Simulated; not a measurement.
Pa LXXXIX, configuration [He] 2s1. Method: non-relativistic Kohn-Sham, PBE, spin-polarised, spherical densities, point nucleus; open shells are filled with parallel spins first (spin-orbit coupling, left out, can overturn this in heavy ions); relativity is left out, which matters for an element this heavy; computed with a radial shooting solver on a logarithmic mesh with Libxc functionals.

Unscreened Slater integrals over Kohn-Sham orbitals (eV). They are taken over the spin-up orbitals.

F0(2s,2s): 367.42
F0(2s,1s): 512.85
G0(2s,1s): 53.199
F0(1s,1s): 1540.7

The calculation behind this took 0.04 s of wall time on one thread (processor not recorded).
